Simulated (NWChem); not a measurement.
```json
[
 {"": "A", "SMILES": "[OH][Cd][SH]", "formula": "CdH2SO", "geometry optimised at": "PBE0/def2-SVP"},
 {"": "B", "SMILES": "[SiH3]O[Te]O", "formula": "SiH4TeO2", "geometry optimised at": "PBE-D3(BJ)/def2-SVP"},
 {"": "C", "SMILES": "[SeH][TeH]", "formula": "H2TeSe", "geometry optimised at": "PBE0/def2-SVP"},
 {"": "D", "SMILES": "[OH][Sn]([OH])([OH])[Cl]", "formula": "SnH3O3Cl", "geometry optimised at": "PBE-D3(BJ)/def2-SVP"}
]
```

Q: Rank by dipole moment, lowest first, as NWChem gives it at Hartree-Fock/STO-3G, non-relativistic. Flexible species stand in one conformer each, which need not be the lowest.

A: A (1.19 D), C (1.64 D), B (2.40 D), D (2.92 D)
